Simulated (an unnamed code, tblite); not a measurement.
Cost and result up the ladder for (Me2Ga-mu-CCH)2 (C₈H₁₄Ga₂) (24 atoms). The state is a singlet with charge 0. Geometry: PBE-D4/def2-SVP.

```csv
atom,x (Å),y (Å),z (Å)
Ga1,0.4326,-0.1405,-1.3648
C2,2.2161,0.6428,-1.7178
C3,-0.8694,-1.0722,-2.5290
C4,0.6691,-1.3765,0.3516
C5,1.1968,-2.4630,0.6319
Ga6,-0.4323,0.1395,1.3646
C7,-2.2146,-0.6418,1.7277
C8,0.8737,1.0750,2.5213
C9,-0.6744,1.3724,-0.3530
C10,-1.2054,2.4568,-0.6354
H11,2.6209,1.1029,-0.7956
H12,2.1436,1.4237,-2.5012
H13,2.9191,-0.1430,-2.0601
H14,-0.4124,-1.9842,-2.9628
H15,-1.7622,-1.3673,-1.9443
H16,-1.1905,-0.4058,-3.3545
H17,1.6580,-3.4129,0.8789
H18,-2.9061,0.1385,2.1041
H19,-2.6390,-1.0739,0.8008
H20,-2.1332,-1.4443,2.4881
H21,1.7859,1.3240,1.9449
H22,1.1598,0.4307,3.3769
H23,0.4341,2.0145,2.9125
H24,-1.6700,3.4045,-0.8847
```

The unnamed code on 4 threads of Arm Neoverse V2 on a shared host; xTB runs through tblite. Times are rough, summed over both states, and most runs start from the orbitals of an earlier one. PBE0-D4/def2-TZVP serves as the yardstick here, not as an exact answer. The other state is a triplet.

The xTB rows come from tblite.

xTB has no spin-polarisation term.

```tsv
level	functions	wall time	vertical triplet (eV)	difference from PBE0-D4/def2-TZVP (eV)
GFN2-xTB	64	-	4.03	-0.30
GFN1-xTB	78	-	4.23	-0.11
PBE-D4/def2-TZVP (with forces)	428	38 s	4.07	-0.26
PBE0-D4/def2-TZVP	428	1.8 min	4.34	0.00
```
